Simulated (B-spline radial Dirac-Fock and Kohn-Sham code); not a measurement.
# Core and valence levels of Pa²⁴⁺

System: the Pa²⁴⁺ ion, [Kr] 4d10 4f14 5s2 5p5; nuclear rms radius 5.6995 fm (A = 231).

Input of the calculation (task.json; shells as n, l, electrons):

```json
{"items": [{
  "Z": 91,
  "q": 24,
  "cfg": [[1, 0, 2], [2, 0, 2], [2, 1, 6], [3, 0, 2], [3, 1, 6], [3, 2, 10], [4, 0, 2], [4, 1, 6], [4, 2, 10], [4, 3, 14], [5, 0, 2], [5, 1, 5]],
  "A": 231,
  "rrms": 5.6995,
  "do": ["binding"]
}]}
```

Run with: `python xray_run.py task.json out`

The computed values come from a B-spline atomic structure program: relaxed Dirac-Fock hole states (ΔSCF) with Breit and QED corrections and a finite nucleus. No correlation. Energies are counted from the vacuum level. Subshells whose hole state is unreliable or did not converge are left out.

All terms are in eV, carry their sign (relaxation lowers the binding energy) and add up to the binding energy; ⟨r⟩ is the mean radius of the orbital in the initial state.

| subshell | −ε (Koopmans) | relaxation | Gaunt | retardation | QED | binding energy | ⟨r⟩ (bohr) |
| --- | --- | --- | --- | --- | --- | --- | --- |
| K | 114009.7 | -90.47 | -511.63 | 49.38 | -246.23 | 113210.8 | 0.014 |
| L1 | 21873.7 | -49.45 | -61.93 | 4.79 | -40.44 | 21726.6 | 0.057 |
| L2 | 21079.3 | -55.07 | -104.34 | 10.05 | -2.94 | 20927.0 | 0.047 |
| L3 | 17448.4 | -49.32 | -66.60 | 15.71 | -5.20 | 17343.0 | 0.057 |
| M1 | 6015.2 | -23.53 | -12.41 | 0.97 | -9.54 | 5970.7 | 0.149 |
| M2 | 5655.7 | -25.01 | -20.86 | 1.69 | -0.97 | 5610.6 | 0.141 |
| M3 | 4811.2 | -21.96 | -12.92 | 3.21 | -1.39 | 4778.1 | 0.158 |
| M4 | 4243.6 | -25.43 | -9.49 | 0.95 | 0.67 | 4210.3 | 0.137 |
| M5 | 4072.4 | -24.42 | -6.72 | 1.04 | 0.24 | 4042.6 | 0.142 |
| N1 | 1983.5 | -6.40 | -3.07 | 0.26 | -2.54 | 1971.8 | 0.324 |
| N2 | 1820.3 | -6.54 | -5.11 | 0.42 | -0.20 | 1808.9 | 0.323 |
| N4 | 1334.6 | -5.54 | -1.79 | 0.17 | 0.20 | 1327.6 | 0.353 |
| N5 | 1292.7 | -5.15 | -1.13 | 0.20 | 0.09 | 1286.7 | 0.364 |
| N6 | 950.6 | -5.87 | -0.20 | -0.04 | 0.18 | 944.7 | 0.350 |
| N7 | 939.8 | -5.65 | 0.10 | -0.03 | 0.14 | 934.4 | 0.355 |
| O1 | 839.7 | -0.71 | -0.90 | 0.08 | -0.72 | 837.5 | 0.648 |
| O2,3 | 727.6 | -0.60 | -1.02 | 0.20 | -0.07 | 726.1 | 0.720 |

For the deepest level, K (1s), the Breit terms make up -0.408 % of the binding energy, QED -0.217 % and orbital relaxation -0.080 %.

Spin-orbit splittings: 2p 3584.0 eV, 3p 832.4 eV, 3d 167.7 eV, 4d 40.95 eV, 4f 10.33 eV.

Going to the tabulated ground configuration of the next ion removes an electron from O2,3 (5p), computed at 726.1 eV. NIST lists 720 ± 40 eV as the ionisation energy of this species (theoretical), -6.06 eV from the computed value, within the stated uncertainty.
